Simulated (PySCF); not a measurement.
From a computed spectrum to the compound

A species of 9 atoms with charge 1 has these harmonic modes (PBE0, small Gaussian bases with core potentials, PySCF 2.14.0):

| cm⁻¹ | km/mol | symmetry |
| --- | --- | --- |
| 120 | 27.6 | b1 |
| 216 | 12.2 | a1 |
| 248 | 0.0 | a2 |
| 296 | 5.5 | b2 |
| 400 | 61.7 | a1 |
| 407 | 39.1 | b1 |
| 497 | 34.2 | b2 |
| 827 | 14.9 | b1 |
| 922 | 5.0 | a1 |
| 1030 | 4.8 | b1 |
| 1040 | 11.5 | a1 |
| 1060 | 0.0 | a2 |
| 1153 | 0.1 | b2 |
| 1351 | 166.3 | b2 |
| 1406 | 148.5 | a1 |
| 1497 | 90.7 | b2 |
| 1570 | 402.4 | b2 |
| 1701 | 526.0 | a1 |
| 3107 | 27.4 | a1 |
| 3107 | 17.4 | b2 |
| 3251 | 2.7 | a1 |

Task: Which species is it, and in which structure?

Result: [Sm(mal)]+ (singlet in the valence; each metal's 4f electrons, 6 of them, lie in its core potential, out of spins and levels):
```xyz
9

Sm    0.0000    0.0000   -0.8457
O     1.3983    0.0000    0.9620
O    -1.3983    0.0000    0.9620
C     1.2328    0.0000    2.2232
C    -1.2328    0.0000    2.2232
C     0.0000    0.0000    2.8851
H     2.1493    0.0000    2.8409
H    -2.1493    0.0000    2.8409
H     0.0000    0.0000    3.9757
```
Ideal gas at 298.15 K and 1 bar: S = 353.4 J/(mol K), Cp = 92.2 J/(mol K), H − H(0 K) = 18.4 kJ/mol (rigid rotor, harmonic modes, spin degeneracy alone, that of the 4f electrons in the core included). An lcecp potential fixes the number of 4f electrons, so in runs with it no electron can move into or out of that shell.
 Other answers can fit too; this one was computed.

The PySCF run behind this (9 atoms in its input) took 2.4 min on 2 threads of Arm Neoverse V1. The host was shared with other jobs, which can slow a run.
